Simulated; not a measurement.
The numbers below are computed, except where a source is named.
Ionisation ladder of uranium, from U44+ to U65+. Each ion is in the ground configuration listed by NIST, and IE = E(next ion) - E(this ion). Level of theory: scalar-relativistic Kohn-Sham, exchange-only LDA, spin-polarised, spherical densities, point nucleus; open shells are filled with parallel spins first (spin-orbit coupling, left out, can overturn this in heavy ions) (a radial shooting solver on a logarithmic mesh with Libxc functionals).

species      configuration  E (hartree)  IE, Delta-SCF (eV)  IE, NIST (eV)       kind  error (eV)
U44+         [Kr] 4d10 4f2  -26745.5293              2132.8           2140     theory        -7.2
U45+         [Kr] 4d10 4f1  -26667.1500              2208.0           2220     theory       -12.0
U46+             [Kr] 4d10  -26586.0085              2599.3           2578     theory       +21.3
U47+              [Kr] 4d9  -26490.4870              2669.7           2646     theory       +23.7
U48+              [Kr] 4d8  -26392.3762              2740.6           2718     theory       +22.6
U49+              [Kr] 4d7  -26291.6619              2811.7           2794     theory       +17.7
U50+              [Kr] 4d6  -26188.3321              2883.2           2867     theory       +16.2
U51+              [Kr] 4d5  -26082.3779              2973.3           2938     theory       +35.3
U52+              [Kr] 4d4  -25973.1119              3047.0           3073     theory       -26.0
U53+              [Kr] 4d3  -25861.1377              3121.0           3147     theory       -26.0
U54+              [Kr] 4d2  -25746.4413              3195.4           3228     theory       -32.6
U55+              [Kr] 4d1  -25629.0110              3270.1           3301     theory       -30.9
U56+                  [Kr]  -25508.8379              3683.8           3602     theory       +81.8
U57+     [Ar] 3d10 4s2 4p5  -25373.4621              3757.1           3675     theory       +82.1
U58+     [Ar] 3d10 4s2 4p4  -25235.3917              3829.4           3753     theory       +76.4
U59+     [Ar] 3d10 4s2 4p3  -25094.6638              3922.2           3827     theory       +95.2
U60+     [Ar] 3d10 4s2 4p2  -24950.5265              3997.0           4214     theory      -217.0
U61+     [Ar] 3d10 4s2 4p1  -24803.6404              4070.8           4299     theory      -228.2
U62+         [Ar] 3d10 4s2  -24654.0425              4534.6           4513     theory       +21.6
U63+         [Ar] 3d10 4s1  -24487.3985              4619.8           4598  semi-emp.       +21.8
U64+             [Ar] 3d10  -24317.6241              7469.1           7393     theory       +76.1
U65+              [Ar] 3d9  -24043.1415              7638.3           7550     theory       +88.3

Reference values: NIST Atomic Spectra Database (exp. = measured, semi-emp. = semi-empirical, theory = theoretical value adopted there). The ionisation energy per charge of the ion left behind rises most, in proportion, at U64+ ([Ar] 3d10), from 72.184 to 114.91 eV. Open shells are spherical and high-spin; term and fine-structure splittings are not resolved. Spin-orbit splitting is averaged out at the scalar-relativistic level.

Time and hardware: 23 timed runs behind this took 0.23 to 0.35 s of wall time each (median 0.3 s), on one thread (processor not recorded).
